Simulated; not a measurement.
Nd III, 58 electrons, occupied as [Kr] 4d10 4f4 5s1 5p6 5f1 (not the ground configuration). Calculated with a radial shooting solver on a logarithmic mesh with Libxc functionals: scalar-relativistic Kohn-Sham, PBE, spin-polarised, spherical densities, point nucleus; open shells are filled with parallel spins first (spin-orbit coupling, left out, can overturn this in heavy ions).

Normalised radial functions P(r) = r R(r), r in bohr:

r         4d down
0.00158    0.0000
0.001855   0.0000
0.002176   0.0001
0.002554   0.0001
0.002973   0.0001
0.003489   0.0002
0.004095   0.0003
0.004805   0.0005
0.005639   0.0007
0.006564   0.0011
0.007703   0.0017
0.00904    0.0027
0.01061    0.0042
0.01235    0.0063
0.01449    0.0096
0.01701    0.0145
0.01996    0.0219
0.02342    0.0328
0.02727    0.0476
0.032      0.0696
0.03755    0.1004
0.04407    0.1423
0.05171    0.1979
0.0602     0.2648
0.07065    0.3503
0.0829     0.4489
0.09729    0.5536
0.1142     0.6517
0.1329     0.7219
0.156      0.7485
0.183      0.7013
0.2148     0.5585
0.2521     0.3118
0.2934    -0.0077
0.3444    -0.3978
0.4041    -0.7852
0.4742    -1.1019
0.5565    -1.2882
0.6479    -1.3171
0.7603    -1.2019
0.8922    -0.9822
1.047     -0.7202
1.229     -0.4728
1.43      -0.2845
1.679     -0.1470
1.97      -0.0656
2.312     -0.0247
2.691     -0.0082
3.158     -0.0021
3.706     -0.0004
4.349     -0.0001
5.103     0.0000
5.941     0.0000
6.972     0.0000
8.182     0.0000
9.601     0.0000
11.27     0.0000
13.12     0.0000
15.39     0.0000
18.06      0.0000

4d down: eigenvalue -136.22 eV, 1 radial node at r = 0.292 bohr, <r> = 0.707 bohr, 90 % of the charge inside 1.06 bohr.

The run behind this took 0.31 s of wall time on one thread (processor not recorded).
